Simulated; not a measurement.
Someone proposes this structure and relaxes it. HfCl2(OSiH3), ligands placed rigidly round Hf1: trigonal planar.

```xyz
8

Hf     0.9013     1.5875     0.2269
Cl     3.1028     1.5875     0.2269
Cl    -0.1997     3.4946     0.2269
O     -0.0234    -0.0141     0.2269
Si    -0.7935    -1.3915    -0.1550
H     -1.1244    -1.3351    -1.5829
H     -1.9924    -1.4389     0.6879
H      0.1294    -2.4902     0.1424
```
Charge 0, spin multiplicity 2.

Describe the outcome of relaxing it with PBE0/def2-TZVP with def2 ECPs, unrestricted.

After 11 energy evaluations the energy has fallen by 12.4 kcal/mol and the intended bonds are there, in a shape that is trigonal planar. The end point (C1): very flat minimum (lowest mode 6i cm⁻¹; its symmetry is not resolved).

Final distances Hf1–Cl2 2.344 Å, Hf1–Cl3 2.344 Å, Hf1–O4 1.911 Å; angles at Hf1 118, 118, 124°.

At the end point <S²> = 0.75. Spin–orbit coupling is left out, which matters for heavy atoms. The multiplicity was held at 2; other spin states were not compared, and one may lie lower. Bonds are judged by distance (1.2 times the sum of covalent radii, 1.32 for bridging hydrogen, 1.5 where pieces are held stiffly; atoms across a flat four-ring of two O, N, S or halogen bridges, and doubly bridged s-block atoms, are not joined).
